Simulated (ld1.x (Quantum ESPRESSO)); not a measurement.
# Logarithmic derivatives: Np (Z = 93), TM

```
Element                 : Np
Generator               : ld1.x (Quantum ESPRESSO) 7.5
Type                    : norm-conserving Troullier–Martins (Kleinman–Bylander form)
Functional              : PBEsol
Relativity              : fully relativistic
Frozen core             : [Xe] 4f14 5d10
Valence charge          : 15
Reference configuration : 5f4 6s2 6p6 6d0 7s0 7p0 (charge +3)
Partial waves           : 6s (bound): rc 2.05 bohr; 6p (bound): rc 2.30 bohr; 5f (bound): rc 1.70 bohr; 6d (bound, empty): rc 3.35 bohr
Local potential         : the d channel
Core correction         : none
```

Open shells are filled in proportion to 2j + 1 (rel_dist='average').

The phase is arctan(r·u′/u) with u = r·R(r), unwrapped; energies in Ry, scanned from -7 to 5 Ry. A pole is an energy at which the radial function vanishes at the test radius. The pseudo phase is shifted by a multiple of π to meet the all-electron one at the reference energy, and phase errors are pseudo minus all-electron; the curves can meet again beyond the range given. Levels narrower than the energy grid can be missing from the lists of poles.

For each channel, where are the poles, and over which energies does the pseudopotential scatter like the atom?

```csv
channel,radius (bohr),reference energy (Ry),"poles, all-electron","poles, pseudo",unbroken range about the reference energy with phases within 0.05 rad,phase error 1 Ry above the reference energy (rad)
s,3.66,-5.34,"-5.33, -0.70, 4.34","-5.33, -1.35, 1.43",below -2.5,-0.000
p1/2,3.66,-3.98,"-3.96, 0.07","-3.96, -0.01, 4.66",below -1.5,-0.001
p3/2,3.66,-3.25,"-3.20, 0.67","-3.20, 0.31, 4.14",below -1.5,-0.004
d3/2,3.66,-1.69,"-1.42, 2.32","-1.35, 2.14",not even at the reference energy,+0.019
d5/2,3.66,-1.62,"-1.31, 2.48","-1.35, 2.14",not even at the reference energy,-0.026
f5/2,3.66,-2.02,"-2.00, 0.88","-2.00, 1.11",below -0.7,+0.010
f7/2,3.66,-1.94,"-1.92, 0.93","-1.92, 1.15",below -0.7,+0.012
```

Phases in the p1/2 channel:

```json
{"E (Ry)": "-7.00", "all-electron": "1.451", "pseudo": "1.451"}
{"E (Ry)": "-6.48", "all-electron": "1.444", "pseudo": "1.444"}
{"E (Ry)": "-5.96", "all-electron": "1.436", "pseudo": "1.436"}
{"E (Ry)": "-5.44", "all-electron": "1.426", "pseudo": "1.426"}
{"E (Ry)": "-4.92", "all-electron": "1.412", "pseudo": "1.412"}
{"E (Ry)": "-4.40", "all-electron": "1.389", "pseudo": "1.389"}
{"E (Ry)": "-3.88", "all-electron": "-1.699", "pseudo": "-1.699"}
{"E (Ry)": "-3.36", "all-electron": "-1.773", "pseudo": "-1.773"}
{"E (Ry)": "-2.84", "all-electron": "-1.821", "pseudo": "-1.822"}
{"E (Ry)": "-2.32", "all-electron": "-1.907", "pseudo": "-1.909"}
{"E (Ry)": "-1.80", "all-electron": "-2.143", "pseudo": "-2.157"}
{"E (Ry)": "-1.28", "all-electron": "-3.485", "pseudo": "-3.584"}
{"E (Ry)": "-0.76", "all-electron": "-4.463", "pseudo": "-4.487"}
{"E (Ry)": "-0.24", "all-electron": "-4.655", "pseudo": "-4.668"}
{"E (Ry)": "0.28", "all-electron": "-4.743", "pseudo": "-4.756"}
{"E (Ry)": "0.80", "all-electron": "-4.813", "pseudo": "-4.832"}
{"E (Ry)": "1.32", "all-electron": "-4.899", "pseudo": "-4.940"}
{"E (Ry)": "1.84", "all-electron": "-5.080", "pseudo": "-5.250"}
{"E (Ry)": "2.36", "all-electron": "-6.012", "pseudo": "-6.974"}
{"E (Ry)": "2.88", "all-electron": "-7.427", "pseudo": "-7.599"}
{"E (Ry)": "3.40", "all-electron": "-7.669", "pseudo": "-7.735"}
{"E (Ry)": "3.92", "all-electron": "-7.755", "pseudo": "-7.798"}
{"E (Ry)": "4.44", "all-electron": "-7.803", "pseudo": "-7.839"}
{"E (Ry)": "4.96", "all-electron": "-7.836", "pseudo": "-7.873"}
```

Timing: the calculation behind this took 6.5 s on one thread (processor not recorded).
